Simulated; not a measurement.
Basis sets compared for (Me)3Hf-S-SiH3 (C₃H₁₂HfSSi). Total charge 0; singlet. Geometry B3LYP-D4/def2-SVP. The program on 4 threads of Arm Neoverse V2 on a shared host; times are rough, and most runs start from earlier orbitals.

Cartesian coordinates in Å:
```
Hf 0.295 0.435 0.061
C 1.505 -1.390 -0.288
C 1.690 2.140 -0.155
C -1.161 0.618 -1.602
S -0.775 0.481 2.303
Si -1.898 -1.296 1.877
H 1.056 -2.044 -1.060
H 2.514 -1.102 -0.642
H 1.639 -2.001 0.624
H 2.155 2.158 -1.159
H 2.509 2.091 0.587
H 1.173 3.108 -0.015
H -2.187 0.841 -1.257
H -1.210 -0.304 -2.211
H -0.853 1.443 -2.273
H -3.365 -1.044 1.917
H -1.539 -1.731 0.484
H -1.549 -2.403 2.809
```

In the def2 sets Hf takes a core potential; there is no spin–orbit coupling.

Binding counts from free atoms (Hf triplet, C triplet, S triplet, Si triplet, H doublet) in the same basis, without a counterpoise term.

```csv
level,functions,energy (Eh),HOMO (eV),LUMO (eV),binding per atom (eV),wall time
LDA (SPW92)/def2-TZVP,279,-853.5429,-6.28,-2.33,4.17,2.4 s
PBE-D4/def2-SVP,170,-856.5201,-6.07,-2.00,3.77,2.6 s
PBE-D4/def2-TZVP,279,-856.9102,-6.17,-2.08,3.77,4 s
PBE0-D4/def2-SVP,170,-856.5804,-7.34,-1.13,3.73,3.3 s
PBE0-D4/def2-TZVP (with forces),279,-856.9653,-7.41,-1.16,3.74,10 s
```

Estimate the rows for LDA (SPW92)/def2-TZVPD, PBE-D4/def2-TZVPD, PBE0-D4/def2-TZVPD.


```
                 level  functions  energy (Eh)  HOMO (eV)  LUMO (eV)  binding per atom (eV)  wall time
LDA (SPW92)/def2-TZVPD        351    -853.5446      -6.29      -2.34                   4.17        4 s
     PBE-D4/def2-TZVPD        351    -856.9117      -6.20      -2.11                   3.77        6 s
    PBE0-D4/def2-TZVPD        351    -856.9666      -7.42      -1.18                   3.74       10 s
```
